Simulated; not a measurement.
The numbers below are computed, except where a source is named.
All-electron atom: As in [Ar] 3d10 4s1.5 4p3 5s0.5 (fractional occupations, a model configuration). Code: a radial shooting solver on a logarithmic mesh with Libxc functionals. Model: Dirac Kohn-Sham, PBE, spin-unpolarised, spherical densities, finite nucleus; open shells are shared between the two j in proportion to 2j + 1; Fermi nuclear charge, rms radius 4.0968 fm.

Unscreened Slater integrals over Kohn-Sham orbitals (hartree). Large and small components are both included. Empty in this configuration: 5p1/2.

integral,value
"F0(5s1/2,5s1/2)",0.13113
"F0(5s1/2,4p3/2)",0.16800
"G1(5s1/2,4p3/2)",0.013867
"F0(5s1/2,4p1/2)",0.16828
"G1(5s1/2,4p1/2)",0.013089
"F0(5s1/2,4s1/2)",0.17123
"G0(5s1/2,4s1/2)",0.0062158
"F0(5s1/2,5p1/2)",0.10266
"G1(5s1/2,5p1/2)",0.055603
"F0(4p3/2,4p3/2)",0.37263
"F2(4p3/2,4p3/2)",0.19160
"F0(4p3/2,4p1/2)",0.37613
"G2(4p3/2,4p1/2)",0.19329
"F0(4p3/2,4s1/2)",0.41430
"G1(4p3/2,4s1/2)",0.26500
"F0(4p3/2,5p1/2)",0.11572
"G2(4p3/2,5p1/2)",0.0044814
"F0(4p1/2,4p1/2)",0.37975
"F0(4p1/2,4s1/2)",0.41925
"G1(4p1/2,4s1/2)",0.27145
"F0(4p1/2,5p1/2)",0.11584
"G0(4p1/2,5p1/2)",0.0038056
"F0(4s1/2,4s1/2)",0.47488
"F0(4s1/2,5p1/2)",0.11714
"G1(4s1/2,5p1/2)",0.0059827
"F0(5p1/2,5p1/2)",0.088458

Cost: the run behind this took 0.12 s on one thread (processor not recorded).
